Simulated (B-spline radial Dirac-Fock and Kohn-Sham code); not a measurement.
Magnetic form factor of the 5f shell of Es³⁺

System: Es³⁺ in the configuration 1s2 2s2 2p6 3s2 3p6 3d10 4s2 4p6 4d10 4f14 5s2 5p6 5d10 5f9 6s2 6p6 7s1 (not the ground configuration).

These are calculated numbers from an atomic code on a B-spline grid; the model is configuration-average Dirac-Fock orbitals. ⟨j_K⟩ is the integral of the 5f radial density with the spherical Bessel function j_K(4πsr), s = sin θ/λ.

| s (Å⁻¹) | ⟨j0⟩ | ⟨j2⟩ | ⟨j4⟩ | ⟨j6⟩ |
| --- | --- | --- | --- | --- |
| 0 | 1.0000 | 0.0000 | 0.0000 | 0.0000 |
| 0.04 | 0.9848 | 0.0061 | 0.0000 | 0.0000 |
| 0.05 | 0.9764 | 0.0094 | 0.0000 | 0.0000 |
| 0.07 | 0.9543 | 0.0181 | 0.0002 | 0.0000 |
| 0.08 | 0.9408 | 0.0234 | 0.0003 | 0.0000 |
| 0.1 | 0.9092 | 0.0355 | 0.0006 | 0.0000 |
| 0.13 | 0.8518 | 0.0570 | 0.0016 | 0.0000 |
| 0.16 | 0.7851 | 0.0811 | 0.0035 | 0.0001 |
| 0.2 | 0.6866 | 0.1145 | 0.0076 | 0.0004 |
| 0.26 | 0.5324 | 0.1607 | 0.0177 | 0.0014 |
| 0.32 | 0.3866 | 0.1953 | 0.0320 | 0.0037 |
| 0.4 | 0.2245 | 0.2178 | 0.0548 | 0.0094 |
| 0.5 | 0.0859 | 0.2109 | 0.0823 | 0.0205 |
| 0.63 | -0.0021 | 0.1662 | 0.1058 | 0.0381 |
| 0.79 | -0.0234 | 0.0973 | 0.1102 | 0.0574 |
| 0.99 | -0.0019 | 0.0329 | 0.0887 | 0.0690 |
| 1.24 | 0.0234 | -0.0011 | 0.0498 | 0.0638 |
| 1.56 | 0.0268 | -0.0019 | 0.0139 | 0.0415 |

Radial moments of the shell: ⟨r²⟩ = 1.299, ⟨r⁴⟩ = 3.157, ⟨r⁶⟩ = 13.45 in powers of bohr.
